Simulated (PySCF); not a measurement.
Ranking problems on computed properties.

Each SMILES stands for a single optimised conformer of the isolated species, non-relativistic unless stated; the electronic structure was computed with PySCF and density fitting.

Dipoles, sizes and rotational constants follow the conformer. The torsions of the flexible species, by atom-mapped SMILES:
- `[CH2:1]=[CH:2]/[CH:3]=[CH:4]/[CH2:5][O:6][CH:7]([F:8])[F:9]`: C1–C2–C3–C4 -179°, C3–C4–C5–O6 -124°, C4–C5–O6–C7 67°, C5–O6–C7–F8 78°
- `[CH3:1]/[CH:2]=[CH:3]/[CH2:4][CH2:5][NH2:6]`: C2–C3–C4–C5 -118°, C3–C4–C5–N6 -179°, H–N6–C5–C4 -59°, H–N6–C5–C4 59°
- `[O:1]=[C:2]=[C:3]([CH2:4][F:5])[CH2:6][CH2:7][CH2:8][F:9]`: C2–C3–C4–F5 -92°, C2–C3–C6–C7 101°, C3–C6–C7–C8 177°, C6–C7–C8–F9 63°
- `[CH2:1]=[CH:2][CH2:3]/[CH:4]=[CH:5]/[O:6][CH:7]([F:8])[F:9]`: C1–C2–C3–C4 -117°, C2–C3–C4–C5 -113°, C4–C5–O6–C7 -13°, C5–O6–C7–F8 -166°
- `[NH2:1][CH2:2][CH2:3][CH:4]1[CH2:5][CH2:6]1`: N1–C2–C3–C4 178°, C2–C3–C4–C5 85°, H–N1–C2–C3 -179°, H–N1–C2–C3 62°
- `[F:1][C:2]1=[CH:3][P:4]1[CH:5]1[CH2:6][CH2:7]1`: C3–P4–C5–C6 -167°
- `[CH3:1][O:2]/[C:3](=[CH:4]\[F:5])[C+:6]([CH3:7])[CH3:8]`: C1–O2–C3–C4 0°, O2–C3–C6–C7 179°
- `[F:1][C:2]([F:3])=[C:4]([F:5])/[P:6]=[CH:7]/[C:8]([F:9])([F:10])[F:11]`: C2–C4–P6–C7 180°, P6–C7–C8–F9 0°
- `[CH2:1]=[CH:2][C@@H:3]1[CH2:4][P@@H+:5]1[PH2:6]`: C1–C2–C3–C4 15°, H–P6–P5–C4 103°, H–P6–P5–C4 -163°
- `[O:1]=[S:2](=[O:3])([O-:4])[c:5]1[cH:6][cH:7][cH:8][cH:9][n:10]1`: O1–S2–C5–C6 -119°

The conformers of `C#CP1CC=C([SiH3])C1` aren't listed.

Question: Rank by HOMO energy, highest first (PBE0/def2-SVPD at GFN2-xTB geometries).
A. `O=C=C(CF)CCCF`
B. `C(/C=C/C)CN`
C. `C=C/C=C/COC(F)F`
D. `C=CC/C=C/OC(F)F`

Answer: B (-6.60 eV), A (-7.09 eV), C (-7.27 eV), D (-7.39 eV).

Question: By how much do the two ends of that ranking differ?

Answer: By 0.79 eV, between `C/C=C/CCN` and `C=CC/C=C/OC(F)F`.

Question: Rank by dipole moment, lowest first (PBE0/def2-SVPD at GFN2-xTB geometries).
A. `C=CC/C=C/OC(F)F`
B. `C=C/C=C/COC(F)F`
C. `FC(F)(F)C#CC1CC1`
D. `C1(F)P(C2CC2)C=1`
E. `O=C=C(CF)CCCF`
F. `NCCC1CC1`
G. `C/C=C/CCN`

Answer: F (1.18 D), G (1.34 D), D (1.69 D), E (2.39 D), A (2.81 D), B (3.70 D), C (4.25 D).

Question: Rank by electronic spatial extent ⟨r²⟩ about the centre of nuclear charge, highest first (PBE0/def2-SVPD at GFN2-xTB geometries).
A. `CO/C(=C\F)[C+](C)C`
B. `NCCC1CC1`
C. `FC1=CP1C1CC1`
D. `C=C/C=C/COC(F)F`
E. `FC(O/C=C/CC=C)F`

Answer: E (1845 bohr²), D (1779 bohr²), A (1095 bohr²), C (1013 bohr²), B (813 bohr²).

Question: Rank by smallest rotational constant, lowest first (GFN2-xTB).
A. `FC1=CP1C1CC1`
B. `CO/C(=C\F)[C+](C)C`
C. `O=S(=O)([O-])C1=CC=CC=N1`
D. `NCCC1CC1`
E. `C=C[C@@H]1C[P@@H+]1P`
F. `FC(F)=C(F)/P=C/C(F)(F)F`
G. `O(C/C=C/C=C)C(F)F`
H. `C/C=C/CCN`

Answer: F (0.361 GHz), G (0.625 GHz), C (0.754 GHz), B (1.039 GHz), A (1.157 GHz), H (1.217 GHz), E (1.381 GHz), D (1.569 GHz).

Question: By how much do the two ends of that ranking differ?

Answer: By 1.208 GHz, between `NCCC1CC1` and `FC(F)=C(F)/P=C/C(F)(F)F`.

Question: Rank by lowest singlet excitation, highest first (TDDFT PBE0/def2-SVPD at GFN2-xTB geometries).
A. `FC1=CP1C1CC1`
B. `NCCC1CC1`
C. `C1CC1C#CC(F)(F)F`
D. `C=C[C@@H]1C[P@@H+]1P`
E. `O=C=C(CF)CCCF`
F. `C[C+](/C(OC)=C/F)C`
G. `C(C/C=C/C)N`
H. `C=C/C=C/COC(F)F`

Answer: B (6.26 eV), G (6.14 eV), C (5.96 eV), H (5.74 eV), A (5.17 eV), D (4.66 eV), E (3.74 eV), F (3.26 eV).

Question: Rank by HOMO–LUMO gap, highest first (PBE0/def2-SVPD at GFN2-xTB geometries).
A. `C(#C)P1CC=C(C1)[SiH3]`
B. `C=CC/C=C/OC(F)F`
C. `C/C=C/CCN`
D. `C=C[C@@H]1C[P@@H+]1P`
E. `NCCC1CC1`
F. `C=C/C=C/COC(F)F`
G. `FC1=CP1C1CC1`
H. `CO/C(=C\F)[C+](C)C`

Answer: E (7.67 eV), C (7.18 eV), B (7.03 eV), G (6.56 eV), A (6.41 eV), F (5.87 eV), D (5.60 eV), H (3.78 eV).

Timing: 12 timed runs behind this (inputs of 12 to 18 atoms) took 25 s to 2.5 min of wall time each (median 71 s), on one thread of various Arm Neoverse and Intel Xeon processors (where recorded). Some hosts were shared, so the times are rough.
